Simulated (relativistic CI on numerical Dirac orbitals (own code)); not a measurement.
**No99+: computed level list**

Calculated at this level of theory: Dirac-Coulomb-Breit CI, orbitals from a KLI potential per configuration, QED by a radiative potential, unscaled Slater integrals (own radial code, finite nucleus).

CI space (outside the closed core 1s2): 2s, 2p, 3s, 3p, 3d, 4s, 4p, 4d, 4f, 5s, 5p, 5d, 5f, 5g. Levels of other configurations are missing.

The lowest level is 2s 2S_1/2, with 100 % of that term; Hund's rules for 2s give 2S with J = 1/2, in agreement.

| No. | Configuration | Term | J | E (10³ cm⁻¹) | % | Landé g | Lifetime (s) | jj configuration (%) |
| --- | --- | --- | --- | --- | --- | --- | --- | --- |
| 1 | 2s | 2S | 1/2 | 0 | 100 | 1.891 |  | 2s (100) |
| 2 | 2p | 2P° | 1/2 | 2655 | 100 | 0.554 | 5.31e-11 | 2p1/2 (100) |
| 3 | 2p | 2P° | 3/2 | 59418 | 100 | 1.260 | 3.43e-15 | 2p3/2 (100) |
| 4 | 3s | 2S | 1/2 | 198240 | 100 | 1.955 | 5.75e-16 | 3s (100) |
| 5 | 3p | 2P° | 1/2 | 198892 | 100 | 0.618 | 2.77e-16 | 3p1/2 (100) |
| 6 | 3p | 2P° | 3/2 | 215879 | 100 | 1.301 | 6.80e-16 | 3p3/2 (100) |
| 7 | 3d | 2D | 3/2 | 215945 | 100 | 0.766 | 1.27e-16 | 3d3/2 (100) |
| 8 | 3d | 2D | 5/2 | 219927 | 100 | 1.170 | 1.55e-16 | 3d5/2 (100) |
| 9 | 4s | 2S | 1/2 | 264717 | 100 | 1.976 | 9.00e-16 | 4s (100) |
| 10 | 4p | 2P° | 1/2 | 264969 | 100 | 0.640 | 4.91e-16 | 4p1/2 (100) |
| 11 | 4p | 2P° | 3/2 | 272022 | 100 | 1.315 | 1.04e-15 | 4p3/2 (100) |
| 12 | 4d | 2D | 3/2 | 272053 | 100 | 0.781 | 2.87e-16 | 4d3/2 (100) |
| 13 | 4f | 2F° | 5/2 | 273749 | 100 | 0.839 | 6.54e-16 | 4f5/2 (100) |
| 14 | 4d | 2D | 5/2 | 273752 | 100 | 1.183 | 3.57e-16 | 4d5/2 (100) |
| 15 | 4f | 2F° | 7/2 | 274545 | 100 | 1.126 | 6.99e-16 | 4f7/2 (100) |
| 16 | 5s | 2S | 1/2 | 294367 | 100 | 1.986 | 1.50e-15 | 5s (100) |
| 17 | 5p | 2P° | 1/2 | 294490 | 100 | 0.650 | 8.61e-16 | 5p1/2 (100) |
| 18 | 5p | 2P° | 3/2 | 298044 | 100 | 1.322 | 1.70e-15 | 5p3/2 (100) |
| 19 | 5d | 2D | 3/2 | 298060 | 100 | 0.788 | 5.50e-16 | 5d3/2 (100) |
| 20 | 5f | 2F° | 5/2 | 298930 | 100 | 0.846 | 1.24e-15 | 5f5/2 (100) |
| 21 | 5d | 2D | 5/2 | 298931 | 100 | 1.189 | 6.84e-16 | 5d5/2 (100) |
| 22 | 5g | 2G | 7/2 | 299339 | 100 | 0.878 | 2.22e-15 | 5g7/2 (100) |
| 23 | 5f | 2F° | 7/2 | 299340 | 100 | 1.132 | 1.33e-15 | 5f7/2 (100) |
| 24 | 5g | 2G | 9/2 | 299580 | 100 | 1.101 | 2.29e-15 | 5g9/2 (100) |

Energies count from the lowest computed level; ° marks odd parity; lifetimes are radiative, by E1, M1, E2, M2 decay to levels of this space only. Filled j subshells are mostly left out of the jj labels.

The mean weight of the leading LS term, summed over parents, in these 24 levels is 100 %, and that of the leading jj configuration (from the same eigenvectors) 100 %.

At this charge energies of transitions that change n are usually good to better than 1 %, and those within a shell (Δn = 0) to a few per cent.

Timing: the calculation behind this took 0.41 s (wall time) on one thread (processor not recorded).
